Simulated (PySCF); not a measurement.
An unknown shows these calculated signals:

¹H NMR (300 MHz, computed): δ 7.92 (s, 1H), 4.97 (m, 2H), 4.60 (s, 3H).

¹³C{¹H} NMR (computed): δ 147.9 (CH), 143.1 (C), 132.1 (C), 58.1 (CH2).

PySCF 2.14 calculation with σ from GIAO-PBE0/pcSseg-1 and geometry from GFN2-xTB; non-relativistic, averaged over atoms made equivalent by symmetry, fast rotation or ring inversion, one computed conformer, gas phase.

References, each an isolated molecule treated in the same way: ¹H (σref 31.72), ¹³C (σref 186.93) vs TMS.

**Question.** Which of these does the molecule contain: a (CH3)2CH unit, a CF3 group, a benzene ring, a heteroaromatic ring, a Si–H bond, an aldehyde?

**Answer.** 
- A (CH3)2CH unit: no.
- A CF3 group: yes (δC 132.1).
- A benzene ring: no.
- A heteroaromatic ring: yes.
- A Si–H bond: yes (δH 4.60 (s)).
- An aldehyde: no.

The data belong to SMILES FC(F)(F)Cn1ncc([SiH3])n1, C$_{4}$H$_{6}$F$_{3}$N$_{3}$Si; they needn't prove each group on their own.

Carbon signals by region: 3 in the sp2 and nitrile region (100–160 ppm), 1 at 50–100 ppm.

Splittings by ¹⁹F in the carbon and heteronuclear signals aren't shown, as no couplings were computed. Shifts are as computed. Against solution values, carbons near 30 ppm lie about +3 ppm off and those near 130 ppm about +5 ppm. Of 1211 compounds with measured shifts, 218 miss one by over three times the rms of a fit or turn the order of signals round; such compounds aren't used in these exercises. No couplings were computed; multiplicities are counted from neighbouring protons, with m where these are inequivalent, close in shift, in a saturated or five-membered ring or joined by F or P, and br s for small geminal =CH2 splittings.

Time and hardware: the PBE0/pcSseg-1 NMR shielding run behind this (17 atoms in its input) took 1.9 min (wall time) on one thread (processor not recorded).
